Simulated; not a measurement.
Reactions of `S[SiH2][SiH2][GeH3]`.

Calculated with an electronic-structure code (gas phase, PBE0-D4/def2-TZVP geometries, no zero-point term in ΔE). CBS: MP2 limit from def2 TZ/QZ plus the TZ coupled-cluster correction, frozen cores. This one scheme is used for every species. For Br, Ga, Ge outer-core shells are correlated without core-valence functions, which leaves a few kJ/mol of doubt a bond. Scalar relativity is left out up to krypton. Each species was taken in one conformer, which may not be the lowest. Close contacts that the SMILES don't draw, and that count in the energies: Ga···O 2.32 Å in `C[CH](O)[GaH2]`; O···Ga 2.40 Å in `C[CH]([GaH2])O[SiH2][GeH3]`.

(1) Order these by ΔE at CCSD(T)/CBS, lowest first. (Best estimate.)
A. `S[SiH2][SiH2][GeH3]` + `C[CH](O)[GaH2]` → `C[CH]([GaH2])O[SiH2][GeH3]` + `[SiH3]S`
B. `S[SiH2][SiH2][GeH3]` + H–F → `F[SiH2][SiH2]S` + GeH₄
C. `S[SiH2][SiH2][GeH3]` + `C=CBr` → `C=C[SiH2][SiH2]S` + `[GeH3][Br]`
D. `S[SiH2][SiH2][GeH3]` + `[NH2][GaH2]` → `[GaH2][NH][SiH2][SiH2][GeH3]` + H₂S
E. `S[SiH2][SiH2][GeH3]` + `CBS` → `CB[S][GeH3]` + `[SiH3][SiH2]S`
F. `S[SiH2][SiH2][GeH3]` + H₂O → `O[SiH2][SiH2]S` + GeH₄
G. `S[SiH2][SiH2][GeH3]` → `[SiH3][SiH2]S` + `[GeH2]`
H. `S[SiH2][SiH2][GeH3]` + SiH₄ → `[SiH3][SiH2][SiH2][GeH3]` + H₂S

Largest T1 diagnostic: 0.014, for `[NH2][GaH2]`.

Answers

(1) C (-25.1 kcal/mol), B (-21.5 kcal/mol), A (-17.5 kcal/mol), F (-12.2 kcal/mol), E (-3.5 kcal/mol), D (+0.5 kcal/mol), H (+11.5 kcal/mol), G (+47.0 kcal/mol).

Wall times of runs on species here (2 to 17 atoms): PBE0-D4/def2-TZVP relaxation (21 runs), 0.6 to 89 s each on 2 to 8 threads, plus one NVIDIA H100 GPU for 3 of the runs; PBE0-D4/def2-TZVP vibrational analysis (17 runs), 0.8 s to 2.9 min each on 2 to 8 threads, plus one NVIDIA H100 GPU for 2 of the runs. They ran on various AMD EPYC, Arm Neoverse and Intel Xeon processors (where recorded). Some hosts and some GPUs were shared with other jobs. The program was a development build.
